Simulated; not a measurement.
Trial structure: Aminoborane (intended: SMILES BN), every atom displaced at random, sigma 0.20 A.

```xyz
6

B     -0.4765    -0.0408     0.1238
N      0.5830    -0.2025     0.3293
H     -1.4788    -1.1189    -0.1289
H     -1.3645     1.3600     0.1030
H      1.4046     0.8474    -0.1971
H      1.3322    -0.8452    -0.2302
```
Charge 0, spin multiplicity 1.

Where does a relaxation with PBE/def2-TZVP, restricted take it?

After 7 energy evaluations the energy has fallen by 173.1 kcal/mol and the intended bonds are there. Against the start: Newly counted as bonds: B1–H3 (1.49 → 1.20 Å), B1–H4 (1.66 → 1.20 Å), N2–H5 (1.43 → 1.01 Å). The end point (C2v): minimum.

Final geometry:
Distances (Å): B1–N2 1.393, B1–H3 1.203, B1–H4 1.203, N2–H5 1.015, N2–H6 1.015; angles (°): N2–B1–H3 118.8, N2–B1–H4 118.9, H3–B1–H4 122.3, B1–N2–H5 123.4, B1–N2–H6 123.4, H5–N2–H6 113.3.

Bonds are judged by distance (1.2 times the sum of covalent radii, 1.32 for bridging hydrogen, 1.5 where pieces are held stiffly; atoms across a flat four-ring of two O, N, S or halogen bridges, and doubly bridged s-block atoms, are not joined).
